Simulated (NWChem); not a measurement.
```tsv
	SMILES	formula	geometry optimised at
A	C/C=N\C=O	C3H5NO	B3LYP/6-31G* (spherical d)
B	OC[C@@H](O)[SiH3]	C2H8O2Si	B3LYP/6-31G* (spherical d)
C	CC1(F)CC1	C4H7F	B3LYP/6-31G* (spherical d)
D	CC(C)=CF	C4H7F	B3LYP/6-31G* (spherical d)
```

### Question
Rank by solvation free energy in water, lowest first, as NWChem gives it at B3LYP/6-31G* with SMD on gas-phase geometries. Flexible species stand in one conformer each, which need not be the lowest.

### Answer
B (-7.0 kcal/mol), A (-5.9 kcal/mol), C (-0.2 kcal/mol), D (1.4 kcal/mol)
